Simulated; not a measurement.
Reactions of CH$_{7}$AsSi (`C[SiH2][AsH2]`).

Program: an electronic-structure code. Geometries: PBE0-D4/def2-TZVP. ΔE: electronic, gas phase. CBS: MP2 limit from def2 TZ/QZ plus the TZ coupled-cluster correction, frozen cores. This one scheme is used for every species. For As, Br, Se outer-core shells are correlated without core-valence functions, which leaves a few kJ/mol of doubt a bond. Scalar relativity is left out up to krypton. One conformer a species, not always the lowest.

(1) Order these by ΔE at CCSD(T)/CBS, lowest first. (Best estimate.)
A. `C[SiH2][AsH2]` + `C[Se]B(F)Cl` → `C[Se][AsH2]` + `C[SiH2]B(F)Cl`
B. `C[SiH2][AsH2]` + `F[SiH]([SiH3])S` → `[SiH3][SiH](S)[AsH2]` + `C[SiH2]F`
C. `C[SiH2][AsH2]` + `CNCN` → `[SiH3][AsH2]` + `CNC(C)N`
D. `C[SiH2][AsH2]` + `OCNBF` → `OC[SiH2][AsH2]` + `CNBF`
E. `C[SiH2][AsH2]` + `COBBr` → `CO[AsH2]` + `C[SiH2]BBr`
F. `C[SiH2][AsH2]` + `OC(O)(F)Cl` → `C[SiH2][AsH]O` + `OC(F)Cl`

Largest T1 diagnostic: 0.013, for `F[SiH]([SiH3])S`.

Answers

(1) B (-12.2 kJ/mol), F (-3.4 kJ/mol), C (+27.9 kJ/mol), D (+44.8 kJ/mol), A (+82.4 kJ/mol), E (+217.1 kJ/mol).

Wall times of runs on species here (6 to 15 atoms): PBE0-D4/def2-TZVP relaxation (19 runs), 5.5 to 92 s each; PBE0-D4/def2-TZVP vibrational analysis (14 runs), 34 s to 4.3 min each. They ran on 2 to 4 threads of various AMD EPYC, Arm Neoverse and Intel Xeon processors (where recorded). Some hosts were shared with other jobs. The program was a development build.
